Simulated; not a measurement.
Hs, 108 electrons, occupied as [Rn] 5f12 6d8 7s1 7p1 (not the ground configuration). Method: Dirac Kohn-Sham, PBE, spin-unpolarised, spherical densities, point nucleus; open shells fill j = l - 1/2 first; computed with a radial shooting solver on a logarithmic mesh with Libxc functionals.

Normalised radial functions P(r) = r R(r) (large component), r in bohr:

r           6d3/2    7s1/2    6d5/2
0.002478   0.0005   0.0619   0.0001
0.003468   0.0010   0.0633   0.0004
0.004853   0.0021   0.0584   0.0009
0.006791   0.0044   0.0436   0.0023
0.009502   0.0093   0.0160   0.0055
0.01319    0.0190  -0.0226   0.0125
0.01846    0.0383  -0.0655   0.0275
0.02583    0.0726  -0.0903   0.0560
0.03614    0.1246  -0.0668   0.1024
0.05058    0.1825   0.0173   0.1594
0.07078    0.2029   0.1113   0.1908
0.09825    0.1202   0.1016   0.1328
0.1375    -0.0884  -0.0573  -0.0509
0.1924    -0.2702  -0.1710  -0.2404
0.2692    -0.1586   0.0026  -0.1795
0.3767     0.2302   0.2330   0.1711
0.5272     0.4031   0.0475   0.3849
0.7377     0.0110  -0.3220   0.0786
1.024     -0.5712  -0.2220  -0.4721
1.433     -0.8385   0.3122  -0.7864
2.005     -0.6919   0.6893  -0.7081
2.806     -0.3927   0.6377  -0.4431
3.927     -0.1576   0.3569  -0.2021
5.495     -0.0425   0.1235  -0.0650
7.628     -0.0071   0.0252  -0.0139
10.67     -0.0006   0.0023  -0.0015
14.94     0.0000   0.0001  -0.0001

6d3/2: eigenvalue -9.293 eV, 3 radial nodes at r = 0.121, 0.312, 0.742 bohr, <r> = 1.82 bohr, 90 % of the charge inside 2.77 bohr. 7s1/2: eigenvalue -8.966 eV, 6 radial nodes at r = 0.0110, 0.0478, 0.124, 0.268, 0.548, 1.19 bohr, <r> = 2.65 bohr, 90 % of the charge inside 3.89 bohr. 6d5/2: eigenvalue -6.899 eV, 3 radial nodes at r = 0.127, 0.325, 0.774 bohr, <r> = 1.98 bohr, 90 % of the charge inside 3.05 bohr.

The calculation behind this took 0.28 s of wall time on one thread (processor not recorded).
